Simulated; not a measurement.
Results of a calculation; reference values are marked as such.
Task: Lr+, 102 electrons, occupied as [Rn] 5f14 7s2. Level of theory: Dirac Kohn-Sham, PBE, spin-unpolarised, spherical densities, finite nucleus; Fermi nuclear charge, rms radius 5.95 fm (estimated from 0.836 A^(1/3) + 0.57 fm) (a radial shooting solver on a logarithmic mesh with Libxc functionals). Some entries of the table are withheld. Estimate them.

orbital  occ.  eigenvalue (Ry)  r(max) (bohr)
1s1/2       2        -11264.33       0.006496
2s1/2       2        -2200.993        0.04045
2p1/2       2        -2135.027        0.02771
2p3/2       4        -1633.026        0.03820
3s1/2       2        -575.1669         0.1151
3p1/2       2              (1)         0.1056
3p3/2       4              (2)         0.1261
3d3/2       4        -375.9618        0.09607
3d5/2       6        -353.6533         0.1013
4s1/2       2        -156.1152         0.2550
4p1/2       2        -141.3655         0.2498
4p3/2       4        -108.6300         0.2882
4d3/2       4        -85.43784         0.2746
4d5/2       6        -79.73375         0.2850
4f5/2       6        -49.17597         0.2364
4f7/2       8        -47.56380         0.2409
5s1/2       2        -36.92159            (3)
5p1/2       2              (4)         0.5244
5p3/2       4              (5)         0.5998
5d3/2       4        -12.90070         0.6308
5d5/2       6        -11.62878         0.6540
6s1/2       2         -5.74046          1.074
6p1/2       2         -3.83835          1.157
6p3/2       4         -2.48131          1.378
5f5/2       6         -1.53942         0.7559
5f7/2       8         -1.34433         0.7724
7s1/2       2         -0.84100          2.780

Result: 
(1) 3p1/2 eigenvalue (Ry): -543.9706
(2) 3p3/2 eigenvalue (Ry): -424.9470
(3) 5s1/2 r(max) (bohr): 0.5157
(4) 5p1/2 eigenvalue (Ry): -30.69202
(5) 5p3/2 eigenvalue (Ry): -22.00064

Timing: the calculation behind this took 0.24 s of wall time on one thread (processor not recorded).
